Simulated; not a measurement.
Tuning the range parameter of LC-ωPBE so that −HOMO meets the ionisation energy; basis def2-SVP. System: [OsCp(C5H4Cl)]+ (C₁₀H₉ClOs⁺). Total charge 1; doublet. Geometry: PBE-D4/def2-SVP. The ionised state is a singlet, and HOMO is the level of the spin that leaves.

Geometry of the doublet:

Cartesian coordinates in Å:
```
Os -0.169 0.007 0.078
C 0.639 2.089 0.093
C 1.665 1.160 0.512
C 1.241 0.521 1.737
C -0.061 1.026 2.054
C -0.436 1.996 1.035
H 0.674 2.743 -0.787
H 2.617 0.984 -0.005
H 1.810 -0.216 2.316
H -0.668 0.728 2.919
H -1.372 2.567 0.996
C -1.674 -1.443 -0.730
Cl -3.260 -1.463 -0.093
C -0.555 -2.168 -0.172
C 0.597 -1.787 -0.948
C 0.188 -0.811 -1.936
C -1.225 -0.571 -1.791
H -0.602 -2.914 0.630
H 1.610 -2.187 -0.817
H 0.837 -0.342 -2.687
H -1.858 0.080 -2.405
```

In the def2 sets Os takes a core potential; there is no spin–orbit coupling.

| ω (1/bohr) | HOMO (eV) | LUMO (eV) | vertical IE (eV) | HOMO + IE (eV) |
| --- | --- | --- | --- | --- |
| 0.15 | -11.99 | -7.35 | 12.52 | 0.53 |
| 0.2 | -12.49 | -6.96 | 12.66 | 0.18 |
| 0.3 | -13.20 | -6.36 | 12.96 | -0.24 |

(1) Estimate the row for 0.1 bohr⁻¹.

(2) Where does the tuning condition hold?

Answers

(1) 
| ω (1/bohr) | HOMO (eV) | LUMO (eV) | vertical IE (eV) | HOMO + IE (eV) |
| --- | --- | --- | --- | --- |
| 0.1 | -11.38 | -7.85 | 12.42 | 1.03 |

(2) Near ω = 0.24 bohr⁻¹, by linear interpolation.

Run times: 8 timed runs behind this (inputs of 21 atoms) needed 9.5 to 17 s of wall time each (median 11 s), on one NVIDIA H100 GPU, with 2 threads of AMD EPYC 7R13. Launch command: `dft run in.yaml --threads 2 --pin off --events-out ev --progress --plain --max-ram 32768MiB --backend cuda --devices 0, --max-vram 18GiB`. The hosts and some GPUs were shared, so the times are rough. The program was a development build.
